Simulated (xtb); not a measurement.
Someone meant to run GFN2-xTB in xtb on propylene carbonate (C4H6O3), singlet, at a GFN2-xTB geometry.

The xtb input:
```
$ xtb mol.xyz --gfn 2 --chrg 0 --uhf 0 --json

# file mol.xyz
13

C     2.21962045   -0.20119725    0.32306914
C     0.98163898   -0.30214099   -0.55771797
C     0.00068743   -1.41056655   -0.11302139
O    -1.14775836   -0.70655632    0.31379241
C    -0.99913214    0.61285870    0.09602670
O    -1.82020526    1.42927110    0.34772876
O     0.19791475    0.87896721   -0.44708861
H     1,93226486   -0.08500498    1.36560091
H     2.80798888    0.66293656    0.02789304
H     2.82287087   -1.09801268    0.21288145
H     1.27127867   -0.40860893   -1.60890713
H    -0.27919273   -2.08336269   -0.92859904
H     0.38829187   -1.99512678    0.72553141
```

It wrote (shortened):

```
   ID    Z sym.   atoms
    1    6 C      1-3, 5
    2    8 O      4, 6, 7
    3    1 H      8-13

           -------------------------------------------------
          |                Calculation Setup                |
           -------------------------------------------------

molecular fragmentation (1/2 indicates fragments):
1111111211111
# atoms in fragment 1/2:    12     1
 fragment masses (1/2) :      101.08        1.01
CMA distance (Bohr)    :   3.349
constraining FC (au)   :  0.0500

           -------------------------------------------------
          |                 G F N 2 - x T B                 |
           -------------------------------------------------

          ...................................................
          :                      SETUP                      :
          :.................................................:
          :  # basis functions                  34          :
          :  # atomic orbitals                  34          :
          :  # shells                           20          :
          :  # electrons                        40          :
          :  max. iterations                   250          :
          :  Hamiltonian                  GFN2-xTB          :
          :  restarted?                      false          :
          :  GBSA solvation                  false          :
          :  PC potential                    false          :
          :  electronic temp.          300.0000000     K    :
          :  accuracy                    1.0000000          :
          :  -> integral cutoff          0.2500000E+02      :
          :  -> integral neglect         0.1000000E-07      :
          :  -> SCF convergence          0.1000000E-05 Eh   :
          :  -> wf. convergence          0.1000000E-03 e    :
          :  Broyden damping             0.4000000          :
          :  net charge                          0          :
          :  unpaired electrons                  0          :
          ...................................................

 iter      E             dE          RMSdq      gap      omega  full diag
   1    -23.8958971 -0.238959E+02  0.508E+00    5.07       0.0  T
   2    -23.9463845 -0.504874E-01  0.266E+00    5.00       1.0  T
   3    -23.9474752 -0.109064E-02  0.129E+00    5.01       1.0  T
   4    -23.9491268 -0.165160E-02  0.140E-01    4.95       1.0  T
   5    -23.9492228 -0.960570E-04  0.800E-02    4.95       1.0  T
[...]
         :: total energy             -23.756393257918 Eh    ::
[...]
    13   1 H        0.924     0.073     2.053     2.241

 Mol. C6AA /au·bohr⁶  :       1716.070138
 Mol. C8AA /au·bohr⁸  :      37162.316888
 Mol. α(0) /au        :         62.375461

Wiberg/Mayer (AO) data.
largest (>0.10) Wiberg bond orders for each atom

 ---------------------------------------------------------------------------
     #   Z sym  total        # sym  WBO       # sym  WBO       # sym  WBO
 ---------------------------------------------------------------------------
     1   6 C    3.963 --     2 C    1.011    10 H    0.976     9 H    0.975
                             8 H    0.943
     2   6 C    3.928 --     1 C    1.011     3 C    0.973    11 H    0.954
                             7 O    0.943
     3   6 C    3.930 --     2 C    0.973    12 H    0.968     4 O    0.966
                            13 H    0.961
     4   8 O    2.272 --     5 C    1.065     3 C    0.966     6 O    0.140
     5   6 C    3.923 --     6 O    1.737     7 O    1.075     4 O    1.065
     6   8 O    2.067 --     5 C    1.737     7 O    0.141     4 O    0.140
     7   8 O    2.279 --     5 C    1.075     2 C    0.943     6 O    0.141
     8   1 H    0.998 --     1 C    0.943
     9   1 H    0.993 --     1 C    0.975
    10   1 H    0.996 --     1 C    0.976
    11   1 H    0.998 --     2 C    0.954
    12   1 H    0.996 --     3 C    0.968
    13   1 H    0.995 --     3 C    0.961
 ---------------------------------------------------------------------------

Topologies differ in total number of bonds
Writing topology from bond orders to xtbtopo.mol

molecular dipole:
                 x           y           z       tot (Debye)
 q only:        1.607      -1.340      -0.270
   full:        1.688      -1.547      -0.466       5.939
molecular quadrupole (traceless):
                xx          xy          yy          xz          yz          zz
 q only:       -1.010       1.764      -0.310       1.288       0.399       1.320
  q+dip:       -2.445       3.546      -1.345       0.828       0.281       3.789
   full:       -2.656       3.200      -1.175       1.301       0.455       3.831

           -------------------------------------------------
          | TOTAL ENERGY              -23.756393257918 Eh   |
          | GRADIENT NORM               0.122759472681 Eh/α |
          | HOMO-LUMO GAP               4.951251273641 eV   |
           -------------------------------------------------

normal termination of xtb
```

Problem. Find the mistake and give the fix.

Solution. A coordinate of atom 8 has a decimal comma. The run ends without an error, but with the wrong result: -23.75639 Eh against -23.85799 Eh for the correct input (63.8 kcal/mol). Signs: gap 4.95 eV in place of 6.30 eV; gradient norm 0.123 Eh/bohr in place of 0.000 Eh/bohr. Mend: use a decimal point.
```diff
-H     1,93226486   -0.08500498    1.36560091
+H      1.93226486    -0.08500498     1.36560091
```
